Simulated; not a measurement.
Reactions of BFGeH₅NO, SMILES `NB(F)[O][GeH3]`.

Calculated with an electronic-structure code (gas phase, PBE0-D4/def2-TZVP geometries, no zero-point term in ΔE). CCSD(T)/CBS adds triple-zeta CCSD(T) − MP2 to the extrapolated MP2 energy (def2 sets, frozen cores). This one scheme is used for every species. Functionals use def2-TZVPP. For Ge, Se outer-core shells are correlated without core-valence functions, which leaves a few kJ/mol of doubt a bond. Scalar relativity is left out up to krypton. Each species was taken in one conformer, which may not be the lowest.

```tsv
reaction	ωB97X-V (kJ/mol)	B2PLYP (kJ/mol)	PBE0-D4 (kJ/mol)	CCSD/CBS(def2) (kJ/mol)	CCSD(T)/CBS(def2) (kJ/mol)
`NB(F)[O][GeH3]` + `[GeH3][SeH]` → `[GeH3][Se][GeH3]` + `NB(O)F`	-21	-21	-35	-27	-29
`NB(F)[O][GeH3]` + `O[SiH2][SiH3]` → `NB(F)[SiH3]` + `O[SiH2][O][GeH3]`	12	10	20	10	9
`NB(F)[O][GeH3]` + `[SiH3]Cl` → `NB(F)[SiH2]Cl` + `[OH][GeH3]`	141	146	132	146	142
`NB(F)[O][GeH3]` + `[CH3][AlH][SH]` → `[CH3][AlH][S][GeH3]` + `NB(O)F`	-8	-7	-21	-12	-14
`NB(F)[O][GeH3]` + `CCl` → `NB(F)Cl` + `C[O][GeH3]`	71	74	70	78	76
`NB(F)[O][GeH3]` + `BF` → `NB(F)F` + `B[O][GeH3]`	-13	-16	-16	-14	-14
`NB(F)[O][GeH3]` + `CSC` → `CSCB(N)F` + `[OH][GeH3]`	119	124	115	121	118
`NB(F)[O][GeH3]` + `N[SiH](O)O` → `O[SiH](O)[NH][GeH3]` + `NB(O)F`	29	31	23	25	25
`NB(F)[O][GeH3]` + `C=C(N)O` → `C=C(N)[O][GeH3]` + `NB(O)F`	17	16	15	14	13
`NB(F)[O][GeH3]` + `C=C1CO1` → `FB[O][GeH3]` + `N/C=C1/CO1`	167	170	166	173	170
```

Largest T1 diagnostic: 0.013, for `C=C1CO1`.

Wall times of runs on species here (4 to 13 atoms): PBE0-D4/def2-TZVPP single point (27 runs), 0.3 to 4.2 s each on 2 to 4 threads, plus one NVIDIA H100 GPU for 2 of the runs; PBE0-D4/def2-TZVP vibrational analysis (22 runs), 2.1 s to 2.9 min each on 2 to 4 threads. They ran on various AMD EPYC, Arm Neoverse and Intel Xeon processors (where recorded). Some hosts and some GPUs were shared with other jobs. The program was a development build.
